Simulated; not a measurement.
Two isomers of CH5AlOSiTe: A = `O[C]1([SiH3])[AlH][Te]1`, B = `[TeH]C1[O][AlH][SiH2]1`.

Calculated with an electronic-structure code (gas phase, PBE0-D4/def2-TZVP geometries, no zero-point term in ΔE). CBS: MP2 limit from def2 TZ/QZ plus the TZ coupled-cluster correction, frozen cores. Functionals use def2-TZVPP. B3LYP here is the variant with VWN-RPA as its local correlation; programs differ in this. def2 core potentials past Kr. For Te outer-core shells are correlated without core-valence functions, which leaves a few kJ/mol of doubt a bond. One conformer a species, not always the lowest.

A:

Z-matrix (Å, degrees):
```
C
Si 1 1.876
Al 1 1.954 2 118.4
O 1 1.370 2 111.6 3 -168.8
Te 1 2.453 2 102.3 3 68.9
H 2 1.492 1 108.9 3 111.2
H 2 1.487 1 106.9 3 -5.9
H 2 1.486 1 113.6 3 -127.5
H 3 1.574 1 142.1 2 -94.9
H 4 0.963 1 111.0 2 173.0
```

B:

Z-matrix (Å, degrees):
```
C
O 1 1.421
Al 1 2.523 2 41.4
Te 1 2.166 2 113.1 3 -120.8
Si 1 1.933 2 105.1 3 3.7
H 1 1.095 2 109.9 3 125.4
H 3 1.579 1 157.2 2 -2.9
H 4 1.661 1 94.0 2 88.9
H 5 1.491 1 112.3 2 112.5
H 5 1.486 1 115.6 2 -122.5
```

**Question.** Which is lower in electronic energy at CCSD(T)/CBS, and by how much? (Estimate.)

**Answer.** Computed: B, by 7.3 kcal/mol.

**Question.** Give E(B) − E(A) in kcal/mol with B2PLYP, B3LYP, ωB97M-V, CCSD(T)/def2-TZVPP, MP2/def2-TZVPP, CCSD/def2-TZVPP, PBE0-D4. (Best estimate.)

**Answer.** Computed: B2PLYP -7.2, B3LYP -7.7, ωB97M-V -9.5, CCSD(T)/def2-TZVPP -8.5, MP2/def2-TZVPP -6.0, CCSD/def2-TZVPP -10.2, PBE0-D4 -7.3. None reverses the order clearly.

Largest T1 diagnostic: 0.015.

From PBE to PBE0 (25 % exact exchange), in def2-TZVPP and without D4, E(B) − E(A) moves by −1.1 kcal/mol. In def2-TZVPP, CCSD(T) changes the Hartree–Fock value by +0.8 kcal/mol (the triples alone add +1.7 kcal/mol) and MP2 changes it by +3.3 kcal/mol.

Wall-clock times of runs on species here (10 atoms): PBE0-D4/def2-TZVPP single point (2 runs), 4.9 s each; wB97M-V/def2-TZVPP single point (2 runs), 19 s each; PBE0-D4/def2-TZVP relaxation (2 runs), 68 to 71 s each; CCSD(T)/def2-TZVPP single point (2 runs), 5 to 5.1 min each. They ran on 4 threads of Arm Neoverse V1 or Arm Neoverse V2. The hosts were shared, and the program was a development build.
